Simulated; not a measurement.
Exchange energies: the exact (Fock) value of the Kohn-Sham orbitals and density-functional approximations, in hartree. Species: Bi [Hg] 6p3; Po+ [Hg] 6p3; I2+ [Kr] 4d10 5s2 5p3; B2+ [He] 2s1; Pb3+ [Xe] 4f14 5d10 6s1. All-electron calculation, non-relativistic Kohn-Sham, r2SCAN, spin-polarised, spherical densities, point nucleus; meta-GGA in the generalised Kohn-Sham scheme. Program: a radial shooting solver on a logarithmic mesh with Libxc functionals. Every spin shell is full or empty, so the densities are truly spherical. Functionals are evaluated on that one density, not self-consistently.

exact: Bi -366.194; Po+ -373.032; I2+ -173.416; B2+ -3.22623; Pb3+ -358.502
LDA: Bi -352.40; Po+ -359.02; I2+ -165.13; B2+ -2.7941; Pb3+ -344.91
PBEsol: Bi -359.61; Po+ -366.32; I2+ -169.51; B2+ -3.0446; Pb3+ -352.03
revPBE: Bi -365.14; Po+ -371.93; I2+ -172.87; B2+ -3.2270; Pb3+ -357.49
PW91: Bi -366.25; Po+ -373.06; I2+ -173.36; B2+ -3.1941; Pb3+ -358.56
PW86: Bi -364.63; Po+ -371.39; I2+ -173.00; B2+ -3.2398; Pb3+ -356.99
OPTX: Bi -373.17; Po+ -380.17; I2+ -175.62; B2+ -3.2216; Pb3+ -365.33
B86b: Bi -366.08; Po+ -372.88; I2+ -173.36; B2+ -3.2130; Pb3+ -358.40
APBE: Bi -366.96; Po+ -373.78; I2+ -173.89; B2+ -3.2343; Pb3+ -359.27
TPSS: Bi -364.51; Po+ -371.28; I2+ -172.85; B2+ -3.2377; Pb3+ -356.88
r2SCAN: Bi -365.47; Po+ -372.26; I2+ -173.20; B2+ -3.2230; Pb3+ -357.82
MS2: Bi -363.67; Po+ -370.43; I2+ -172.35; B2+ -3.2403; Pb3+ -356.04
Tao-Mo: Bi -363.06; Po+ -369.81; I2+ -171.97; B2+ -3.2420; Pb3+ -355.44

Timing: 5 timed runs behind this took 0.06 to 0.22 s of wall time each (median 0.2 s), on one thread (processor not recorded).
